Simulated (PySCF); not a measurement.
Precursor series Zn OCH3-N(CH3)2. All species are isolated molecules in the gas phase. One relaxed conformer stands for each flexible species; it need not be the lowest.

The charge on the central atom (meta-Löwdin) from two functionals at the same geometries (r2SCAN-D4/def2-SVP), both in PySCF: PBE-D3(BJ)/def2-TZVP and TPSSh-D3(BJ)/def2-TZVP. 

```csv
species,PBE-D3(BJ)/def2-TZVP (e),TPSSh-D3(BJ)/def2-TZVP (e)
0 of 2 OCH3 replaced by N(CH3)2 ([Zn(OCH3)2]),1.24,1.29
1 of 2 OCH3 replaced by N(CH3)2 ([Zn(OCH3)(N(CH3)2)]),1.15,1.20
2 of 2 OCH3 replaced by N(CH3)2 ([Zn(N(CH3)2)2]),1.08,1.13
```

Over these rows, drawn at random from the members with no instability flagged (it was tested for open shells, ions and some series alone), PBE minus TPSSh-D3(BJ): mean -0.05 e, from -0.05 e to -0.05 e.
